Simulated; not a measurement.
The structure below was handed to an optimiser as a first guess. C2H10Si2 (intended: SMILES C[SiH2]C[SiH3]), positions of C1 and Si4 exchanged.

```xyz
14

C      1.7505     0.3375     0.7959
Si    -0.8503     0.3755    -0.8271
C      0.9442    -0.1481    -0.8180
Si    -1.8206    -0.6035     0.4336
H     -1.4468    -0.3747     1.4523
H     -1.7023    -1.6875     0.2301
H     -2.8933    -0.3293     0.3659
H     -0.9522     1.8111    -0.5257
H     -1.4132     0.1209    -2.1611
H      1.4736     0.3543    -1.6533
H      1.0101    -1.2476    -0.9498
H      1.1033    -0.3717     1.9092
H      1.6225     1.7891     0.9931
H      3.1745    -0.0260     0.7549
```
Charge 0, spin multiplicity 1.

Calculation: PBE0/def2-TZVP, restricted.

After 14 energy evaluations the energy has fallen by 332.6 kcal/mol and it ends as the isomer CC[SiH2][SiH3]: the exchange had already put the atoms in this order, and the bonds relax to their proper lengths with no atom changing neighbours. Against the start: Newly counted as bonds: C1–C3 (1.87 → 1.53 Å), C1–H12 (1.47 → 1.09 Å), C1–H13 (1.47 → 1.09 Å), C1–H14 (1.47 → 1.09 Å). The end point (C1): minimum.

Final geometry:
Bond lengths (Å): C1–C3 1.526, C1–H12 1.093, C1–H13 1.093, C1–H14 1.093, Si2–C3 1.885, Si2–Si4 2.345, Si2–H8 1.492, Si2–H9 1.492, C3–H10 1.096, C3–H11 1.095, Si4–H5 1.489, Si4–H6 1.490, Si4–H7 1.489; angles (°): C3–C1–H12 111.7, C3–C1–H13 111.4, C3–C1–H14 111.4, H12–C1–H13 107.2, H12–C1–H14 107.4, H13–C1–H14 107.5, C3–Si2–Si4 112.8, C3–Si2–H8 109.7, C3–Si2–H9 110.0, Si4–Si2–H8 108.4, Si4–Si2–H9 108.2, H8–Si2–H9 107.5, C1–C3–Si2 114.2, C1–C3–H10 110.3, C1–C3–H11 110.5, Si2–C3–H10 107.3, Si2–C3–H11 108.1, H10–C3–H11 106.0, Si2–Si4–H5 111.4, Si2–Si4–H6 110.6, Si2–Si4–H7 110.5, H5–Si4–H6 107.9, H5–Si4–H7 108.1, H6–Si4–H7 108.2.

Another start of this set ends 10.9 kcal/mol lower at this level (the intended structure, SMILES C[SiH2]C[SiH3]; C1). Bonds are judged by distance (1.2 times the sum of covalent radii, 1.32 for bridging hydrogen, 1.5 where pieces are held stiffly; atoms across a flat four-ring of two O, N, S or halogen bridges, and doubly bridged s-block atoms, are not joined).
